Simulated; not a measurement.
Reactions of CH7AsSi2, SMILES `[SiH3][As]1C[SiH2]1`.

Calculated with an electronic-structure code (gas phase, PBE0-D4/def2-TZVP geometries, no zero-point term in ΔE). CCSD(T)/CBS is the MP2 limit (def2-TZVPP, def2-QZVPP) plus CCSD(T) − MP2 in def2-TZVPP, frozen cores. This one scheme is used for every species, atoms too. DFT in def2-TZVPP. Open shells (•) are unrestricted, without spin–orbit coupling. Spin–orbit coupling would lower the free atoms: a little for C, Si. Bonds to As, Sc are less sure, by a few kJ/mol each and by 10 to 20 or more in all where they break to atoms, as the def2 sets lack core-valence functions. Scalar relativity is left out up to krypton. One conformer a species, not always the lowest.

```tsv
reaction	HF/CBS(def2) (eV)	r2SCAN-D4 (eV)	PBE0-D4 (eV)	CCSD(T)/CBS(def2) (eV)
`[SiH3][As]1C[SiH2]1` → As• + C• + 7 H• + 2 Si•	25.60	35.42	35.16	35.35
`[SiH3][As]1C[SiH2]1` + H₂ → `C1[SiH2][AsH]1` + SiH₄	-0.17	0.23	0.24	0.22
`[SiH3][As]1C[SiH2]1` → `C1[SiH2][AsH]1` + `[SiH2]`	2.54	3.07	3.03	2.88
`[SiH3][As]1C[SiH2]1` + CH₄ → `C[As]1C[SiH2]1` + SiH₄	0.69	0.84	0.86	0.81
`[SiH3][As]1C[SiH2]1` + `[NH2][Sc]([OH])[OH]` → `[NH2][Sc]([OH])[O][SiH3]` + `C1[SiH2][AsH]1`	-1.13	-0.73	-0.62	-0.75
`[SiH3][As]1C[SiH2]1` + `CB1CN1` → `CB1CN1[SiH3]` + `C1[SiH2][AsH]1`	-0.61	-0.32	-0.23	-0.33
`[SiH3][As]1C[SiH2]1` + `CSS` → `CSS[SiH3]` + `C1[SiH2][AsH]1`	-0.26	-0.19	-0.15	-0.18
`[SiH3][As]1C[SiH2]1` + `CBS` → `CBS[SiH3]` + `C1[SiH2][AsH]1`	-0.23	-0.10	-0.07	-0.10
`[SiH3][As]1C[SiH2]1` + `[SiH3]P` → `[SiH3]P[SiH3]` + `C1[SiH2][AsH]1`	0.09	0.10	0.11	0.13
```

Largest T1 diagnostic: 0.016, for `[NH2][Sc]([OH])[OH]`.

Wall-clock times of runs on species here (2 to 13 atoms): PBE0-D4/def2-TZVPP single point (17 runs), 0.05 to 5.5 s each on 2 to 4 threads, plus one NVIDIA H100 GPU for one of the runs; PBE0-D4/def2-TZVP vibrational analysis (15 runs), 0.15 s to 3.4 min each on 2 to 4 threads, plus one NVIDIA H100 GPU for one of the runs. They ran on various AMD EPYC, Arm Neoverse and Intel Xeon processors (where recorded). Some hosts and some GPUs were shared, and the program was a development build.
